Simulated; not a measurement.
Reactions of `[CH3][Al]([GaH2])[BH]Cl`.

Program: an electronic-structure code. Geometries: PBE0-D4/def2-TZVP. ΔE: electronic, gas phase. CCSD(T)/CBS adds triple-zeta CCSD(T) − MP2 to the extrapolated MP2 energy (def2 sets, frozen cores). This one scheme is used for every species, atoms too. For atomizations the MP2-based limit and the directly extrapolated one differ by several kJ/mol either way, and by 10 to 25 for some Ge, Se and Sn compounds, so smaller differences from it don't rank the levels. Functionals use def2-TZVPP. Open shells (•) are unrestricted, without spin–orbit coupling. Spin–orbit coupling would lower the free atoms: a little for Al, B, C, Cl; clearly for Ga. For Br, Ga outer-core shells are correlated without core-valence functions, so the limit isn't a true one: a few kJ/mol of doubt a bond, and 10 to 20 or more in all where bonds break to atoms. Scalar relativity is left out up to krypton. One conformer a species, not always the lowest.

```csv
reaction,B2PLYP (kJ/mol),CCSD/CBS(def2) (kJ/mol),CCSD(T)/CBS(def2) (kJ/mol)
`[CH3][Al]([GaH2])[BH]Cl` + HCl → `[CH3][Al]([Cl])[GaH2]` + `BCl`,-208,-204,-202
`[CH3][Al]([GaH2])[BH]Cl` + `CC=O` → `O=CBCl` + `[CH3][Al]([CH3])[GaH2]`,-24,-21,-22
`[CH3][Al]([GaH2])[BH]Cl` + CH₄ → `[CH3][Al]([CH3])[GaH2]` + `BCl`,-19,-18,-17
`[CH3][Al]([GaH2])[BH]Cl` + `CC([SiH3])Br` → `CC([SiH3])BCl` + `[CH3][Al]([GaH2])[Br]`,-276,-276,-274
`[CH3][Al]([GaH2])[BH]Cl` + HBr → `[CH3][Al]([GaH2])[Br]` + `BCl`,-208,-207,-205
`[CH3][Al]([GaH2])[BH]Cl` + `CNCO` → `OCNBCl` + `[CH3][Al]([CH3])[GaH2]`,-236,-231,-232
`[CH3][Al]([GaH2])[BH]Cl` + `CCO` → `[CH3][Al]([CH3])[GaH2]` + `OCBCl`,-66,-62,-63
`[CH3][Al]([GaH2])[BH]Cl` + `C[SiH2]Br` → `C[SiH2]BCl` + `[CH3][Al]([GaH2])[Br]`,-87,-86,-85
`[CH3][Al]([GaH2])[BH]Cl` + `FBBr` → `FBBCl` + `[CH3][Al]([GaH2])[Br]`,-94,-96,-92
`[CH3][Al]([GaH2])[BH]Cl` → Al• + B• + C• + Cl• + Ga• + 6 H•,3257,3261,3304
```

Largest T1 diagnostic: 0.018, for Al•.

Wall times of runs on species here (2 to 13 atoms): PBE0-D4/def2-TZVPP single point (20 runs), 0.2 to 6 s each on 2 to 4 threads; PBE0-D4/def2-TZVP vibrational analysis (18 runs), 1.5 s to 3.8 min each on 2 to 4 threads, plus one NVIDIA H100 GPU for 2 of the runs. They ran on various AMD EPYC, Arm Neoverse and Intel Xeon processors (where recorded). Some hosts and some GPUs were shared with other jobs. The program was a development build.
